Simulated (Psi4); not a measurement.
C2H7OSi, charge +1, singlet, at a GFN2-xTB geometry (a state made from the parent by changing its charge); BHHLYP/6-31G, TDA in Psi4.

Input for Psi4:
```
memory 2 GB

molecule {
1 1
  C     1.68399275   -0.75627949    0.18662392
  Si   -0.01381638    0.00313002   -0.00052873
  C    -1.71508915   -0.72275243    0.29665424
  O     0.12122389    1.49745351   -0.49249098
  H     1.86753765   -1.08765356    1.20863016
  H     1.80838456   -1.62955485   -0.45361907
  H     2.45673801   -0.03061478   -0.07744533
  H    -2.32074442   -0.70398800   -0.61195803
  H    -2.26136387   -0.16000297    1.05668296
  H    -1.67002799   -1.75793249    0.63252440
  H    -0.47030742    2.22048985   -0.70715399
symmetry c1
}

set basis 6-31g
set puream true
set save_jk true
set tdscf_states [5]
set tdscf_tda true
set d_convergence 1e-8

energy('td-bhhlyp')
print_variables()
```

The log (banner, timings and long lists left out):

```
   => Loading Basis Set <=

    Name: 6-31G
    Role: ORBITAL
    Keyword: BASIS

         ---------------------------------------------------------
                                   SCF
               by Justin Turney, Rob Parrish, Andy Simmonett
                          and Daniel G. A. Smith
                              RKS Reference
         ---------------------------------------------------------

  ==> Geometry <==

    Molecular point group: c1
    Full point group: C1

    Geometry (in Angstrom), charge = 1, multiplicity = 1:

       Center              X                  Y                   Z               Mass
    ------------   -----------------  -----------------  -----------------  -----------------
         C            1.676197242277    -0.797823766595     0.200444967310    12.000000000000
         SI          -0.021611887723    -0.038414256595     0.013292317310    27.976926534650
         C           -1.722884657723    -0.764296706595     0.310475287310    12.000000000000
         O            0.113428382277     1.455909233405    -0.478669932690    15.994914619570
         H            1.859742142277    -1.129197836595     1.222451207310     1.007825032230
         H            1.800589052277    -1.671099126595    -0.439798022690     1.007825032230
         H            2.448942502277    -0.072159056595    -0.063624282690     1.007825032230
         H           -2.328539927723    -0.745532276595    -0.598136982690     1.007825032230
         H           -2.269159377723    -0.201547246595     1.070504007310     1.007825032230
         H           -1.677823497723    -1.799476766595     0.646345447310     1.007825032230
         H           -0.478102927723     2.178945573405    -0.693332942690     1.007825032230

  Running in c1 symmetry.

  Rotational constants: A =      0.23919  B =      0.16947  C =      0.10294 [cm^-1]
  Rotational constants: A =   7170.75923  B =   5080.51549  C =   3086.10304 [MHz]
  Nuclear repulsion =  168.970236867353037

  Charge       = 1
  Multiplicity = 1
  Electrons    = 40
  Nalpha       = 20
  Nbeta        = 20

  ==> Algorithm <==

  SCF Algorithm Type is DF.
  DIIS enabled.
  MOM disabled.
  Fractional occupation disabled.
  Guess Type is SAD.
  Energy threshold   = 1.00e-06
  Density threshold  = 1.00e-08
  Integral threshold = 1.00e-12

  ==> Primary Basis <==

  Basis Set: 6-31G
    Blend: 6-31G
    Number of shells: 36
    Number of basis functions: 54
    Number of Cartesian functions: 54
    Spherical Harmonics?: true
    Max angular momentum: 1

  ==> DFT Potential <==

   => LibXC <=

    Version 7.1.2
    S. Lehtola, C. Steigemann, M. J. T. Oliveira, and M. A. L. Marques,  SoftwareX 7, 1–5 (2018) (10.1016/j.softx.2017.11.002)

   => Composite Functional: BHANDHLYP <=

    BHandHLYP Hyb-GGA Exchange-Correlation Functional

    A. D. Becke,  J. Chem. Phys. 98, 1372 (1993) (10.1063/1.464304)
    Defined through Gaussian implementation.

    Deriv               =              1
    GGA                 =           TRUE
    Meta                =          FALSE

    Exchange Hybrid     =           TRUE
    MP2 Hybrid          =          FALSE

   => Exchange Functionals <=

    0.5000         Becke 88

   => Exact (HF) Exchange <=

    0.5000               HF

   => Correlation Functionals <=

    1.0000   Lee, Yang & Parr

   => LibXC Density Thresholds  <==

    XC_HYB_GGA_XC_BHANDHLYP:  1.00E-15

   => Molecular Quadrature <=

    Radial Scheme          =       TREUTLER
    Pruning Scheme         =           NONE
    Nuclear Scheme         =       TREUTLER

    Blocking Scheme        =         OCTREE
    BS radius alpha        =              1
    Pruning alpha          =              1
    Radial Points          =             75
    Spherical Points       =            302
    Total Points           =         237364
    Total Blocks           =           1788
    Max Points             =            256
    Max Functions          =             53
[...]
  @DF-RKS Final Energy:  -444.72140484049970
    Total Energy =                       -444.7214048404997015
[...]
  DavidsonSolver iter   3:   8.99689e-04  4.16451e-03     30
  DavidsonSolver iter   4:   2.92481e-05  1.27590e-03     35
  DavidsonSolver iter   5:   2.55240e-06  2.93117e-04     40
  DavidsonSolver iter   6:   1.72201e-07  7.98247e-05     45
  DavidsonSolver iter   7:   9.83911e-09  1.73289e-05     49
  DavidsonSolver iter   8:   4.20299e-10  3.17073e-06     52
  DavidsonSolver iter   9:   9.96325e-12  6.69096e-07     54      Converged

******************************************************************************************
**********                               WARNING                                **********
**********  Length-gauge rotatory strengths are **NOT** gauge-origin invariant  **********
******************************************************************************************

                                    Excitation Energy         Total Energy        Oscillator Strength             Rotatory Strength
     #   Sym: GS->ES (Trans)        au              eV              au          au (length)    au (velocity)    au (length)    au (velocity)
    ---- -------------------- --------------- --------------- --------------- --------------- --------------- --------------- ---------------
     1        A->A (1 A)       0.22286         6.06440        -444.49854       0.0001          0.0008         -0.0000         -0.0000
     2        A->A (1 A)       0.28489         7.75239        -444.43651       0.0007          0.0011         -0.0000          0.0000
     3        A->A (1 A)       0.31029         8.44330        -444.41112       0.0938          0.0211          0.0000         -0.0000
     4        A->A (1 A)       0.31982         8.70286        -444.40158       0.0183          0.0042         -0.0000         -0.0000
     5        A->A (1 A)       0.32686         8.89439        -444.39454       0.0366          0.0471         -0.0000         -0.0000

Contributing excitations
Only contributions with abs(coeff) > 1.00e-01 will be printed:

Excited State    1 (1 A):   0.22286 au   204.45 nm f = 0.0001
  Sums of squares: Xssq =  1.000000e+00
     20a  ->  21a     0.991714 (98.350%)

Excited State    2 (1 A):   0.28489 au   159.93 nm f = 0.0007
  Sums of squares: Xssq =  1.000000e+00
     14a  ->  21a     0.250973 ( 6.299%)
     17a  ->  21a    -0.164278 ( 2.699%)
     18a  ->  21a     0.939582 (88.281%)

Excited State    3 (1 A):   0.31029 au   146.84 nm f = 0.0938
  Sums of squares: Xssq =  1.000000e+00
     16a  ->  21a    -0.108413 ( 1.175%)
     17a  ->  22a    -0.100226 ( 1.005%)
     18a  ->  22a     0.206386 ( 4.260%)
     19a  ->  21a     0.877652 (77.027%)
     20a  ->  22a     0.293669 ( 8.624%)
     20a  ->  23a    -0.157715 ( 2.487%)

Excited State    4 (1 A):   0.31982 au   142.46 nm f = 0.0183
  Sums of squares: Xssq =  1.000000e+00
     17a  ->  21a     0.976324 (95.321%)
     18a  ->  21a     0.185201 ( 3.430%)

Excited State    5 (1 A):   0.32686 au   139.40 nm f = 0.0366
  Sums of squares: Xssq =  1.000000e+00
     16a  ->  21a    -0.736780 (54.285%)
     19a  ->  21a    -0.282633 ( 7.988%)
     20a  ->  22a     0.594810 (35.380%)

******************************************************************************************
**********                               WARNING                                **********
**********       The names of excited state variables changed between 1.5       **********
**********     and 1.6. For a quick solution, remove the symmetry specifier     **********
**********   from the variable name. For full details, see 'Notes on Psivars'   **********
**********                        in the documentation.                         **********
******************************************************************************************

  Variable Map:
  ----------------------------------------------------------------------------
[...]
  Array Variable Map:
  ----------------------------------------------------------------------------
[...]
[...]
```
